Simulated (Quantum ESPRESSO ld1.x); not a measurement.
Results of a calculation; reference values are marked as such.
Np+, 92 electrons, occupied as [Hg] 5f4 6p5 6d1 7s2 (not the ground configuration). Level of theory: Dirac Kohn-Sham, PBE, spin-unpolarised, spherical densities, point nucleus; open shells fill j = l - 1/2 first (ld1.x of Quantum ESPRESSO 7.5).

Normalised radial functions P(r) = r R(r) (large component), r in bohr:

r            5f5/2    6d5/2
0.0006333   0.0000   0.0000
0.0008652   0.0000   0.0000
0.001191    0.0000   0.0000
0.001628    0.0000   0.0000
0.002242    0.0000   0.0000
0.003062    0.0000   0.0001
0.004184    0.0000   0.0003
0.005761    0.0000   0.0006
0.007871    0.0001   0.0015
0.01084     0.0002   0.0034
0.01481     0.0006   0.0076
0.02039     0.0018   0.0163
0.02786     0.0050   0.0324
0.03837     0.0137   0.0600
0.05241     0.0346   0.0972
0.07218     0.0813   0.1324
0.09861     0.1666   0.1319
0.1358      0.2966   0.0558
0.1855      0.4219  -0.0855
0.2534      0.4440  -0.1915
0.349       0.2440  -0.1190
0.4768     -0.1690   0.1217
0.6567     -0.6384   0.3029
0.8971     -0.8993   0.1816
1.235      -0.8662  -0.1972
1.688      -0.6401  -0.5447
2.324      -0.3677  -0.6627
3.175      -0.1689  -0.5458
4.373      -0.0564  -0.3154
5.974      -0.0129  -0.1233
8.227      -0.0016  -0.0276
11.24      -0.0001  -0.0031

5f5/2: eigenvalue -13.813 eV, 1 radial node at r = 0.425 bohr, <r> = 1.35 bohr, 90 % of the charge inside 2.16 bohr. 6d5/2 (empty): eigenvalue -9.272 eV, 3 radial nodes at r = 0.155, 0.413, 1.06 bohr, <r> = 2.80 bohr, 90 % of the charge inside 4.23 bohr.

Time and hardware: the run behind this needed 1.1 s (wall time) on one thread (processor not recorded).
